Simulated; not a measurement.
All-electron atom: Ga IV in [Ar] 3d9.5 4d0.5 (fractional occupations, a model configuration). Method: Dirac Kohn-Sham, PBE, spin-unpolarised, spherical densities, finite nucleus; open shells are shared between the two j in proportion to 2j + 1; Fermi nuclear charge, rms radius 3.9973 fm; computed with a radial shooting solver on a logarithmic mesh with Libxc functionals.

Normalised radial functions P(r) = r R(r) (large component), r in bohr:

r,3p1/2,4d5/2
0.003731,0.0064,0.0000
0.004936,0.0102,0.0000
0.006531,0.0165,0.0000
0.008642,0.0266,0.0001
0.01143,0.0429,0.0001
0.01501,0.0678,0.0003
0.01986,0.1072,0.0007
0.02628,0.1662,0.0015
0.03477,0.2503,0.0031
0.046,0.3618,0.0064
0.06038,0.4903,0.0127
0.07989,0.6201,0.0245
0.1057,0.6984,0.0452
0.1399,0.6510,0.0784
0.1836,0.4140,0.1244
0.2429,-0.0464,0.1826
0.3214,-0.6321,0.2396
0.4252,-1.1312,0.2734
0.5626,-1.3211,0.2585
0.7385,-1.1510,0.1818
0.9771,-0.7591,0.0371
1.293,-0.3719,-0.1624
1.711,-0.1282,-0.3843
2.263,-0.0283,-0.5617
2.971,-0.0038,-0.6098
3.931,-0.0002,-0.4887
5.201,0.0000,-0.2677
6.882,0.0000,-0.0893
9.106,0.0000,-0.0155

3p1/2: eigenvalue -141.86 eV, 1 radial node at r = 0.237 bohr, <r> = 0.668 bohr, 90 % of the charge inside 1.03 bohr. 4d5/2: eigenvalue -17.224 eV, 1 radial node at r = 1.03 bohr, <r> = 3.19 bohr, 90 % of the charge inside 4.73 bohr.

The calculation behind this took 0.1 s of wall time on one thread of Intel Xeon Platinum 8375C. The host was shared with other jobs.
